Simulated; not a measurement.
A set of 12 reactions (substitution), with CCSD(T)/CBS values in kJ/mol:

```csv
reaction,ΔE
`C=COCCC` + `C=C(N)O` → `C=COC(=C)N` + `CCCO`,28.0
`NC[SiH2]Cl` + CH₃NH₂ → `CNC[SiH2]Cl` + NH₃,-10.5
`C[SiH](C)Br` + `C=C[Si](N)(O)Cl` → `C=C[Si](N)(Cl)OC` + `C[SiH2]Br`,104.1
`[CH3][Zn][CH2]F` + HCl → `[CH3][Zn][CH2]Cl` + H–F,-51.0
`BN[SiH2]CO` + `NCS` → `NCSCO` + `BN[SiH3]`,0.5
`FC(F)(F)C1=CC(C(F)(F)F)=[O+][Al-]([Cl])([Cl])[O]1` + `[OH][Al]([OH])[OH]` → `[OH][Al-]1([OH])[O]C(C(F)(F)F)=CC(C(F)(F)F)=[O+]1` + `[OH][Al]([Cl])[Cl]`,11.4
`CCCOCC` + `CCC(=O)O` → `CCOCOC(=O)CC` + `CC`,20.1
`CB(F)C=O` + `CC(O)(O)F` → `COC(C)(O)F` + `O=CBF`,105.9
`CC(C)CC(=O)O` + `[OH][In]([OH])[O][SiH3]` → `C[O][In]([OH])[O][SiH3]` + `CCCC(=O)O`,70.7
`CN=C(O)C=N` + `NCS` → `N=CNCS` + `C/N=C/O`,-46.2
`C=CB(Cl)CO` + `[SiH3]S` → `OCS[SiH3]` + `C=CBCl`,37.8
`C=CCOC=C` + `BN[SiH3]` → `BN([SiH3])C=C` + `C=COC`,17.8
```

Computed with an electronic-structure code on PBE0-D4/def2-TZVP structures; ΔE is electronic, products minus reactants. CBS: MP2 limit from def2 TZ/QZ plus the TZ coupled-cluster correction, frozen cores. This one scheme is used for every species. DFT in def2-TZVPP. def2 core potentials past Kr. For Br, In outer-core shells are correlated without core-valence functions, which leaves a few kJ/mol of doubt a bond. Scalar relativity is left out up to krypton. Each species was taken in one conformer, which may not be the lowest.

Give the mean, mean absolute and largest difference (level minus CCSD(T)/CBS, kJ/mol) for: PBE-D4, r2SCAN-D4, ωB97X-V, ωB97M-V, r2SCAN, PBE0, HF/def2-TZVPP, MP2/def2-TZVPP, SCS-MP2/def2-TZVPP, CCSD/def2-TZVPP, HF/def2-QZVPP, MP2/def2-QZVPP, MP2/CBS(def2), CCSD/CBS(def2). (Best estimate.)

Computed: 
```tsv
level	mean	mean absolute	largest
PBE-D4	-2.6	5.6	-13.5
r2SCAN-D4	-1.0	5.0	-12.5
ωB97X-V	-1.0	4.4	14.5
ωB97M-V	0.6	3.0	11.8
r2SCAN	-0.7	5.2	12.7
PBE0	-0.1	4.5	-10.7
HF/def2-TZVPP	-1.0	8.0	18.6
MP2/def2-TZVPP	-0.3	2.7	-6.3
SCS-MP2/def2-TZVPP	-1.2	2.0	-5.0
CCSD/def2-TZVPP	0.5	2.7	8.6
HF/def2-QZVPP	-1.0	8.0	18.5
MP2/def2-QZVPP	0.0	3.6	-7.8
MP2/CBS(def2)	0.2	4.3	-10.4
CCSD/CBS(def2)	1.0	1.3	2.6
```

The largest T1 diagnostic in the set is 0.016, for `[OH][In]([OH])[O][SiH3]` (customary mark 0.02).

CCSD(T)/CBS is a level of theory with its own doubt, and the functionals carry their triple-zeta basis error, so these figures describe this set and don't rank the functionals.

Wall-clock times of runs on species here (2 to 21 atoms): PBE-D4/def2-TZVPP single point (46 runs), 0.2 to 10 s each on 2 to 11 threads, plus one NVIDIA H100 GPU for 11 of the runs; B97M-V/def2-TZVPP single point (29 runs), 0.45 to 25 s each on 2 to 11 threads, plus one NVIDIA H100 GPU for 4 of the runs; MP2/def2-QZVPP single point (40 runs), 2.9 to 45 s each on 2 to 11 threads, plus one NVIDIA H100 GPU for 12 of the runs; PBE0-D4/def2-TZVP vibrational analysis (25 runs), 1.2 s to 3 min each on 2 to 4 threads, plus one NVIDIA H100 GPU for one of the runs. They ran on various AMD EPYC, Arm Neoverse and Intel Xeon processors (where recorded). Some hosts and some GPUs were shared, so the times are rough. The program was a development build.
